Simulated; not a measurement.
**Question.** Name a neutral molecule of C, In, O and H with size of the dipole moment (B3LYP/def2-TZVPP) between 0.00 and 0.30 D and LUMO energy (ωB97M-V/def2-TZVPP) between -0.05 and 0.25 eV (PBE0-D4/def2-TZVP geometry).

**Answer.** `C[O][In]([O]C)[O]C` (0.01 D, 0.09 eV); `C[O][In]([OH])[OH]` (0.28 D, 0.00 eV). Other molecules can fit too; these were computed, each in one conformer that needn't be the lowest.

B3LYP here is the variant with VWN-RPA as its local correlation; programs differ in this.

Wall-clock time of a run on species here: PBE0-D4/def2-TZVP vibrational analysis, 3.6 min. It ran on one NVIDIA H100 GPU, with 2 threads of AMD EPYC 7R13. Shared host and GPU; development build.
